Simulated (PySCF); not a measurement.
H₄Al₂Br₂, singlet, at a GFN2-xTB geometry (such geometries of metal compounds can be far from the true shape).

PySCF was given this input:
```python
from pyscf import gto, scf, dft

mol = gto.Mole()
mol.atom = '''
    Al    1.642276    0.010345    0.004045
    Al   -1.642220   -0.010356   -0.014179
    Br   -0.011294    1.791732    0.000344
    H     2.309321    0.016102    1.384940
    H     2.311322    0.013001   -1.376158
    Br    0.011268   -1.791727    0.004384
    H    -2.324566   -0.013104    1.359229
    H    -2.295890   -0.016036   -1.401721
'''
mol.basis = '6-31g'
mol.charge = 0
mol.spin = 0
mol.verbose = 4
mol.build()

mf = dft.RKS(mol)
mf.xc = 'wb97x'
mf.kernel()
```

Problem. What is the computed total energy (WB97X/6-31G (PySCF))?

Solution. -5634.8857 Eh

Problem. What is the computed HOMO-LUMO gap (WB97X/6-31G)?

Solution. 11.50 eV

Problem. What is the computed Mulliken (on the basis functions themselves) charges in atom order (WB97X/6-31G)?

Solution. Al1 0.51, Al2 0.51, Br3 -0.26, H4 -0.13, H5 -0.13, Br6 -0.26, H7 -0.13, H8 -0.13

Problem. Predict the number of basis functions from WB97X/6-31G.

Solution. 88

Problem. What is the computed dipole moment (WB97X/6-31G)?

Solution. 0.00 D

Problem. What HOMO energy does WB97X/6-31G give?

Solution. -10.70 eV
